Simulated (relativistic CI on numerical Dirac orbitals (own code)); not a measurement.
# What each ingredient does to the levels of Bh⁵⁷⁺

Base calculation: Dirac-Coulomb-Breit CI, orbitals from a KLI potential per configuration, model QED (radiative potential, 1s self-energy scaled to tabulated hydrogen-like ionisation energies), unscaled Slater integrals.

CI space (outside the closed core [Ar] 3d10): 4s²4p⁶4d¹⁰4f⁴, 4s²4p⁶4d⁹4f⁵, 4s²4p⁶4d¹⁰4f³5s, 4s²4p⁵4d¹⁰4f⁵, 4s²4p⁶4d¹⁰4f³5p, 4s²4p⁶4d¹⁰4f²5s², 4s4p⁶4d¹⁰4f⁵, 4s²4p⁶4d⁹4f⁴5s, 4s²4p⁶4d¹⁰4f²5s5p, 4s²4p⁶4d¹⁰4f³5d, 4s²4p⁶4d⁹4f³5s², 4s²4p⁶4d¹⁰4f²5s5d, 4s²4p⁶4d¹⁰4f²5p², 4s²4p⁶4d¹⁰4f³5f, 4p⁶4d¹⁰4f⁶, 4s²4p⁶4d¹⁰4f³5g, 4s²4p⁶4d¹⁰4f²5p5d, 4s²4p⁶4d¹⁰4f³6s, 4s²4p⁵4d¹⁰4f³5s², 4s²4p⁶4d¹⁰4f³6d. Levels of other configurations are missing.

Variants: (1) P86 correlation estimate; (2) configuration mixing switched off; (3) one mean potential for all configurations. Shifts of the energy above 4s²4p⁶4d¹⁰4f⁴ ³H4, in cm⁻¹, for the lowest level and the first level of each name with at least 55 % of one term (blank where a level changes its place among those of its configuration and J or its character, or is not in the variant):

```
             Level    Base  Δ(1)   Δ(2)  Δ(3)
 4s²4p⁶4d¹⁰4f⁴ ³H4       0     0      0     0
 4s²4p⁶4d¹⁰4f⁴ ³P0  187527    +2  +3006    +9
 4s²4p⁶4d¹⁰4f⁴ ⁵I5  235489     0   -530  -223
 4s²4p⁶4d¹⁰4f⁴ ⁵F1  283696     0   +548  -214
 4s²4p⁶4d¹⁰4f⁴ ⁵D1  411961    +1  +2877  -212
 4s²4p⁶4d¹⁰4f⁴ ⁵I6  502448     0   -609  -439
 4s²4p⁶4d¹⁰4f⁴ ⁵F2  562809     0   +516  -436
 4s²4p⁶4d¹⁰4f⁴ ³P1  578006     0  +1213  -439
 4s²4p⁶4d¹⁰4f⁴ ³M9  580571     0   -750  -450
 4s²4p⁶4d¹⁰4f⁴ ³L8  586212     0   -420  -452
4s²4p⁶4d¹⁰4f⁴ ¹N10  634072     0   -102  -457
 4s²4p⁶4d¹⁰4f⁴ ⁵D0  698018    +2  +4179  -433
 4s²4p⁶4d¹⁰4f⁴ ³K7  699026    +1  +2971  -443
```

At this charge energies of transitions that change n are usually good to better than 1 %, and those within a shell (Δn = 0) to a few per cent.

Ionisation energy from the two ground configurations alone: base 3466.58 eV; P86 correlation estimate 3468.88 eV.

LS names give the leading component of a level, which can be under half, so a name can repeat, a term be missing and a line seem to break the LS rules.

Run times: 4 timed runs behind this needed 13 to 15 s of wall time each, on one thread (processor not recorded).
